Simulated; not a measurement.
Results of a calculation; reference values are marked as such.
He+, 1 electrons, occupied as 1s0.75 2s0.25 (fractional occupations, a model configuration). Level of theory: Dirac Kohn-Sham, RPBE, spin-unpolarised, spherical densities, finite nucleus; Gaussian nuclear charge, rms radius 1.6755 fm (a radial shooting solver on a logarithmic mesh with Libxc functionals).

Normalised radial functions P(r) = r R(r) (large component), r in bohr:

r         1s1/2    2s1/2
0.0408   0.2155   0.0633
0.04491  0.2352   0.0691
0.04983  0.2584   0.0759
0.05485  0.2815   0.0827
0.06038  0.3064   0.0899
0.06646  0.3331   0.0977
0.07316  0.3617   0.1061
0.08118  0.3948   0.1157
0.08936  0.4274   0.1252
0.09836  0.4619   0.1352
0.1083   0.4983   0.1457
0.1201   0.5396   0.1576
0.1322   0.5795   0.1690
0.1456   0.6208   0.1807
0.1602   0.6632   0.1925
0.1764   0.7063   0.2045
0.1957   0.7534   0.2173
0.2154   0.7966   0.2287
0.2371   0.8388   0.2395
0.261    0.8794   0.2493
0.2896   0.9205   0.2585
0.3188   0.9548   0.2651
0.3509   0.9844   0.2695
0.3863   1.0084   0.2710
0.4252   1.0255   0.2693
0.4718   1.0352   0.2629
0.5194   1.0347   0.2522
0.5717   1.0244   0.2363
0.6293   1.0037   0.2147
0.6983   0.9690   0.1843
0.7686   0.9258   0.1495
0.8461   0.8726   0.1079
0.9314   0.8102   0.0597
1.025    0.7404   0.0053
1.138    0.6585  -0.0599
1.252    0.5795  -0.1249
1.378    0.4995  -0.1929
1.517    0.4209  -0.2621
1.684    0.3397  -0.3354
1.853    0.2703  -0.3986
2.04     0.2080  -0.4540
2.245    0.1544  -0.5001
2.472    0.1107  -0.5362
2.743    0.0738  -0.5608
3.019    0.0485  -0.5662
3.323    0.0302  -0.5536
3.658    0.0178  -0.5243
4.059    0.0093  -0.4776
4.468    0.0048  -0.4245
4.918    0.0023  -0.3651
5.413    0.0010  -0.3021
5.959    0.0004  -0.2388
6.612    0.0001  -0.1748
7.278    0.0000  -0.1238
8.012    0.0000  -0.0828
8.819    0.0000  -0.0520
9.785    0.0000  -0.0291
10.77    0.0000  -0.0158
11.86    0.0000  -0.0079

1s1/2: eigenvalue -43.680 eV, 0 radial nodes, <r> = 0.758 bohr, 90 % of the charge inside 1.36 bohr. 2s1/2: eigenvalue -7.861 eV, 1 radial node at r = 1.03 bohr, <r> = 3.49 bohr, 90 % of the charge inside 5.37 bohr.

Run time: the calculation behind this took 0.03 s of wall time on one thread (processor not recorded).
